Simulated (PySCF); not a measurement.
# Ionisation energy of Po⁷⁶⁺ by level of theory

Po⁷⁶⁺ [He] 2s2 2p4 (3P) → Po⁷⁷⁺ [He] 2s2 2p3 (4S), as a difference of total energies. All numbers are calculated (PySCF 2.14, scalar relativity by spin-free X2C-1e, in an even-tempered Gaussian basis (18 s from 57 bohr⁻², ratio 2.2; 13 p from 74 bohr⁻², ratio 2.2; 5 d from 290 bohr⁻², ratio 2.4; 5 f from 430 bohr⁻², ratio 2.4; 4 g from 650 bohr⁻², ratio 2.4)). Correlated levels: nothing frozen; virtual orbitals above 40 to 60 times the deepest correlated orbital energy dropped. The calculations carry no spin-orbit coupling.

| method | ionisation energy (eV) |
| --- | --- |
| UHF | 22210.3 |
| LDA | 22199.6 |
| PBE | 22213.9 |
| PBE0 | 22213.5 |
| r2SCANh | 22217.1 |
| MP2 (all electrons) | 22212.2 |
| SCS-MP2 (all electrons) | 22212.3 |

Problem. Estimate what r2SCAN gives.

Solution. 22217.6 eV, closest to r2SCANh among the rows shown.

Problem. Estimate what TPSS gives.

Solution. 22219.4 eV, closest to r2SCANh among the rows shown.

Spin-orbit coupling is strong in these open shells (close to jj coupling). The scalar numbers leave it out and a first-order estimate fails, so it can dominate the gap to the real levels.

For this ion Breit and QED terms and the two-electron picture change, all absent here, outweigh the differences among the correlated methods.

For comparison: 21470 ± 110 eV (theoretical estimate listed by NIST; NIST Atomic Spectra Database, ionization energies).
